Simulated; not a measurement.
Reactions of `C#[C][In]([CH3])[CH3]`.

Computed with an electronic-structure code on PBE0-D4/def2-TZVP structures; ΔE is electronic, products minus reactants. CBS: MP2 limit from def2 TZ/QZ plus the TZ coupled-cluster correction, frozen cores. This one scheme is used for every species, atoms too. For atomizations the MP2-based limit and the directly extrapolated one differ by several kJ/mol either way, and by 10 to 25 for some Ge, Se and Sn compounds, so smaller differences from it don't rank the levels. DFT in def2-TZVPP. No spin–orbit coupling; open shells (•) take unrestricted orbitals. Spin–orbit coupling would lower the free atoms: a little for C; strongly for In. Elements past krypton have def2 core potentials. For Ge, I, In outer-core shells are correlated without core-valence functions, so the limit isn't a true one: a few kJ/mol of doubt a bond, and 10 to 20 or more in all where bonds break to atoms. Scalar relativity is left out up to krypton. Each species was taken in one conformer, which may not be the lowest.

```csv
reaction,MP2/CBS(def2) (kJ/mol),r2SCAN-D4 (kJ/mol),HF/CBS(def2) (kJ/mol),CCSD(T)/CBS(def2) (kJ/mol)
`C#[C][In]([CH3])[CH3]` + silanol → `[CH3][In]([CH3])[O][SiH3]` + acetylene,-39,-40,-32,-40
`C#[C][In]([CH3])[CH3]` + `[OH][AlH][OH]` → `[CH3][InH][CH3]` + `C#[C][Al]([OH])[OH]`,-16,-29,-24,-19
`C#[C][In]([CH3])[CH3]` + `C#[C][GeH]([C]#C)[C]#C` → `C#[C][Ge]([C]#C)([C]#C)[C]#C` + `[CH3][InH][CH3]`,30,27,31,31
`C#[C][In]([CH3])[CH3]` + HI → `C#[C][In]([CH3])[I]` + CH₄,-193,-185,-202,-184
`C#[C][In]([CH3])[CH3]` + silanol → `C#CO[SiH3]` + `[CH3][InH][CH3]`,148,120,127,141
`C#[C][In]([CH3])[CH3]` → `[CH3]`• + `C#[C][In][CH3]`•,310,256,169,294
`C#[C][In]([CH3])[CH3]` → 4 C• + 7 H• + In•,4570,4499,3328,4507
`C#[C][In]([CH3])[CH3]` + H₂ → `[CH3][InH][CH3]` + acetylene,35,21,6,26
`C#[C][In]([CH3])[CH3]` + H₂S → `[CH3][In]([CH3])[SH]` + acetylene,-73,-75,-67,-70
`C#[C][In]([CH3])[CH3]` + HI → `[CH3][In]([CH3])[I]` + acetylene,-145,-137,-144,-137
```

Largest T1 diagnostic: 0.016, for `C#[C][In][CH3]`•.

Wall-clock times of runs on species here (2 to 14 atoms): PBE0-D4/def2-TZVPP single point (19 runs), 0.05 to 4.4 s each on 2 to 4 threads, plus one NVIDIA H100 GPU for 2 of the runs; PBE0-D4/def2-TZVP vibrational analysis (19 runs), 0.15 s to 5.1 min each on 2 to 4 threads, plus one NVIDIA H100 GPU for 2 of the runs. They ran on various AMD EPYC, Arm Neoverse and Intel Xeon processors (where recorded). Some hosts and some GPUs were shared, so the times are rough. The program was a development build.
